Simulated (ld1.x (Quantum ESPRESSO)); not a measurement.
**polonium (Po), TM semilocal: configuration errors across variants**

polonium (Po), norm-conserving Troullier–Martins (semilocal form), made with ld1.x (Quantum ESPRESSO) 7.5 (PBE, scalar-relativistic). Core [Xe] 4f14, reference 5d10 6s2 6p4. Waves: 6p (bound): rc 2.05 bohr; 5d (bound): rc 1.40 bohr; 6s (bound): rc 1.35 bohr. Local part: the s channel. Core correction: Bessel-smoothed model core, default radius (core density twice the valence density).

All-electron excitation energies from the reference (eV): (1) 5d10 6s2 6p3 9.209; (2) 5d10 6s2 6p2 26.204; (3) 5d10 6s2 6p1 51.713; (4) 5d10 6s2 6p3.5 3.686; (5) 5d10 6s0 6p6 23.232; (6) 5d10 6s2 6p4.3 -1.385; (7) 5d9 6s2 6p5 29.352.

In the semilocal form every listed channel keeps its own potential, so the choice of the local channel does not act on these tests. It acts once the file is put into the separable form.

A semilocal file is local in each channel, so a ghost entry of none says nothing of the separable form that plane-wave codes build from it.

The default core radius of the base comes out at 0.81 bohr.

3 further variants failed, have other tests or too few solved ones, and are left out.

Errors AE − PS in meV (a dash: test not solved or not reliable):

| change | (1) | (2) | (3) | (4) | (5) | (6) | (7) | bound ghosts |
| --- | --- | --- | --- | --- | --- | --- | --- | --- |
| base | -3.0 | -7.3 | -17 | -1.4 | -113 | +0.7 | -33 | none |
| form changed from semilocal to separable (Kleinman–Bylander), still TM | -3.8 | -11 | -23 | -1.6 | -128 | +0.7 | -82 | none |
| all radii but the core radius scaled by about 1.27 (s 1.72, p 2.60, d 1.78 bohr) | -2.7 | -7.1 | -22 | -1.3 | -15 | +0.8 | -179 | none |
| core correction Bessel-smoothed model core inside 0.70 bohr | -3.0 | -7.4 | -18 | -1.4 | -116 | +0.8 | -34 | none |

Q: Give the same row for: wave 6p (bound): rc 2.05 bohr becomes 6p (bound): rc 2.26 bohr.

A: -3.4, -8.7, -20, -1.5, -122, +0.7, -47; bound ghosts: none.

Timing: 5 timed runs behind this took 1.7 to 1.8 s of wall time each (median 1.7 s), on one thread (processor not recorded).
